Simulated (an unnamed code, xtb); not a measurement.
PBE against CCSD(T) for hydronium, multiplicity 1. Each level is taken at its own relaxed geometries (xtb for GFN1-xTB, GFN2-xTB; the unnamed code for the rest; where no basis is named, def2-TZVP; correlated levels with the program's default frozen cores; DFT functionals carry a dispersion term only where D3 is named; B3LYP without a tag has the VWN-RPA local term).

The structure compared is the lowest at CCSD(T) among those that both levels reach and that pass the checks made (modes over 15 cm⁻¹, clear bonding, no singlet with degenerate open orbitals and, where defined, T1 under 0.022 for singlets or 0.03 for open shells and <S²> within 0.1 of the pure value). Its geometry at CCSD(T):

```xyz
4

O      0.0006     0.0057     0.2101
H     -0.5630    -0.7549    -0.0480
H     -0.3712     0.8618    -0.0924
H      0.9336    -0.1126    -0.0697
```
Charge +1, spin multiplicity 1.

```
quantity                               GFN1-xTB  GFN2-xTB  B3LYP/6-31G*  HF/6-31G*  HF/STO-3G     HF    PBE  CCSD(T)  PBE − CCSD(T)
-------------------------------------  --------  --------  ------------  ---------  ---------  -----  -----  -------  -------------
mean O–H bond (Å)                         0.976     0.984         0.988      0.969      0.990  0.961  0.989    0.981         +0.008
highest mode (cm⁻¹)                        3459      3318          3610       3885       4308   3928   3566     3681           -115
harmonic zero-point energy (kcal/mol)     19.51     19.30         21.53      23.04      24.85  22.96  21.01    21.72          -0.71
```

The ab initio and DFT runs are restricted. Only some starts were tried; other isomers or loose complexes may lie lower. Modes are matched by rank, not by symmetry. 

CCSD(T) is a level with limits of its own, so these are differences from it and not errors. Differences are taken before rounding.
Bonds are judged by distance (1.2 times the sum of covalent radii, 1.32 for bridging hydrogen, 1.5 where pieces are held stiffly; atoms across a flat four-ring of two O, N, S or halogen bridges, and doubly bridged s-block atoms, are not joined).
